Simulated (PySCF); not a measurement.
C6H9FO2: core ionisation energies

Species: C₆H₉FO₂.
Numbering: `[CH3:1][C@@H:2]1[O:3][CH2:4][CH2:5][C:6](=[O:7])[C@@H:8]1[F:9]`

Theory: delta-SCF UKS SCAN, pcX-2 on the ionised atom, pcseg-1 elsewhere, spin-free X2C (PySCF 2.14.0). These are vertical core ionisation energies against the vacuum level, from separate self-consistent calculations with and without the core hole.

Problem. List the computed XPS lines with their assignment.

Solution. 
| atom(s) | environment | level | binding energy (eV) | above the level's lowest (eV) | count |
| --- | --- | --- | --- | --- | --- |
| C1 | methyl carbon | C 1s | 290.96 | 0.00 | 1 |
| C2 | sp3 carbon bound to oxygen | C 1s | 292.64 | +1.68 | 1 |
| O3 | cyclic ether oxygen | O 1s | 538.70 | +0.78 | 1 |
| C4 | sp3 carbon bound to oxygen | C 1s | 292.62 | +1.66 | 1 |
| C5 | sp3 carbon next to a carbonyl | C 1s | 291.16 | +0.20 | 1 |
| C6 | ketone carbonyl carbon | C 1s | 293.41 | +2.45 | 1 |
| O7 | ketone oxygen | O 1s | 537.92 | 0.00 | 1 |
| C8 | sp3 C–F carbon | C 1s | 293.13 | +2.17 | 1 |
| F9 | alkyl fluorine | F 1s | 692.65 | 0.00 | 1 |

Lowest listed C 1s: C1, bonded to C and 3 H. Highest, 2.45 eV above it: C6, bonded to O (double bond) and 2 C. Summing the Pauling electronegativity differences to the bonded atoms, each weighted by its formal bond order, gives -1.05 for the lowest site and +1.78 for the highest; no listed site has a larger sum than the highest. The values 292.62 and 292.64 eV lie too close for their order to be trusted.

Lowest listed O 1s: O7, bonded to C (double bond). Highest, 0.78 eV above it: O3, bonded to 2 C. Summing the Pauling electronegativity differences to the bonded atoms, each weighted by its formal bond order, gives -1.78 for the lowest site and -1.78 for the highest; the sum is the same at every site.

Problem. Which photon wavelength matches the C 1s of C5 threshold?

Solution. λ = hc/E = 12398.42 eV Å / 291.16 eV = 42.583 Å.

Problem. Give the binding energy of C 1s of C5 in hartree and in kJ/mol.

Solution. 291.16 eV = 10.6999 Eh = 28093 kJ/mol.

The structure is a single PBE0-D3(BJ)/def2-SVP conformer in the gas phase; no vibrational or solvent corrections.

On an Arm Neoverse N1 with one thread (shared host), this took 5.0 min of wall time and 0.73 GiB of memory at its peak.
